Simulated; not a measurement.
A set of 12 reactions (hydrogenolysis), with CCSD(T)/CBS values in kJ/mol:

```tsv
reaction	ΔE
`[CH3][In]([SH])[Br]` + H₂ → `[CH3][InH][Br]` + H₂S	80.6
`C[Se]B(C)F` + H₂ → `CB(F)[SeH]` + CH₄	-72.3
`C[O][GeH2][C]#N` + H₂ → `N#[C][GeH3]` + CH₃OH	-0.4
`FC1C=C[SiH2]1` + H₂ → `C1=C[SiH2]C1` + H–F	-118.5
`CC(F)=C=N` + H₂ → `N=C=CF` + CH₄	-46.2
`O=COCC1CO1` + H₂ → `COC=O` + `C1CO1`	-37.4
`C=C[SiH2]N` + H₂ → `C=C[SiH3]` + NH₃	28.0
`CC[Si](F)(F)Cl` + H₂ → `C[Si](F)(F)Cl` + CH₄	-79.2
`C#C/C=C/F` + H₂ → `C#CC=C` + H–F	-102.2
`CN1CSC1O` + H₂ → `CN1CSC1` + H₂O	-51.0
`[SiH3][CH]1[NH][AlH]1` + H₂ → `[CH2]1[NH][AlH]1` + SiH₄	-13.1
`BCBCC#C` + H₂ → `BCC#C` + `BC`	5.4
```

Computed with an electronic-structure code on PBE0-D4/def2-TZVP structures; ΔE is electronic, products minus reactants. CCSD(T)/CBS adds triple-zeta CCSD(T) − MP2 to the extrapolated MP2 energy (def2 sets, frozen cores). This one scheme is used for every species. DFT in def2-TZVPP. B3LYP here is the variant with VWN-RPA as its local correlation; programs differ in this. def2 core potentials past Kr. For Br, Ge, In, Se outer-core shells are correlated without core-valence functions, which leaves a few kJ/mol of doubt a bond. Scalar relativity is left out up to krypton. Each species was taken in one conformer, which may not be the lowest.

Question: Give the mean, mean absolute and largest difference (level minus CCSD(T)/CBS, kJ/mol) for: r2SCAN-D4, B3LYP-D4, ωB97X-V, B2PLYP, PBE, r2SCAN, PBE0, MP2/def2-TZVPP, SCS-MP2/def2-TZVPP, CCSD/def2-TZVPP, CCSD(T)/def2-TZVPP, MP2/def2-QZVPP, SCS-MP2/def2-QZVPP, CCSD/CBS(def2). (Estimate.)

Answer: the program gave:
```tsv
level	mean	mean absolute	largest
r2SCAN-D4	7.2	8.0	31.5
B3LYP-D4	1.4	5.5	16.5
ωB97X-V	1.1	5.6	17.4
B2PLYP	-3.3	6.8	-15.0
PBE	3.3	10.6	33.5
r2SCAN	5.7	7.8	28.3
PBE0	-2.0	8.5	15.9
MP2/def2-TZVPP	3.8	4.8	13.9
SCS-MP2/def2-TZVPP	-1.2	3.1	-14.4
CCSD/def2-TZVPP	-6.2	6.4	-22.2
CCSD(T)/def2-TZVPP	-0.4	2.3	-5.9
MP2/def2-QZVPP	4.0	5.6	14.1
SCS-MP2/def2-QZVPP	-1.2	2.7	-14.7
CCSD/CBS(def2)	-5.8	5.8	-22.1
```

The largest T1 diagnostic in the set is 0.016, for `BCBCC#C` (customary mark 0.02).

CCSD(T)/CBS is a level of theory with its own doubt, and the functionals carry their triple-zeta basis error, so these figures describe this set and don't rank the functionals.

Wall times of runs on species here (2 to 14 atoms): PBE0-D4/def2-TZVPP single point (34 runs), 0.05 to 8.6 s each on 2 to 4 threads, plus one NVIDIA H100 GPU for 2 of the runs; wB97X-V/def2-TZVPP single point (34 runs), 0.15 to 19 s each on 2 to 4 threads, plus one NVIDIA H100 GPU for 2 of the runs; PBE0-D4/def2-TZVP relaxation (34 runs), 0.15 to 91 s each on 2 to 4 threads, plus one NVIDIA H100 GPU for 2 of the runs; PBE0-D4/def2-TZVP vibrational analysis (30 runs), 0.15 s to 5.4 min each on 2 to 4 threads. They ran on various AMD EPYC, Arm Neoverse and Intel Xeon processors (where recorded). Some hosts and some GPUs were shared with other jobs. The program was a development build.
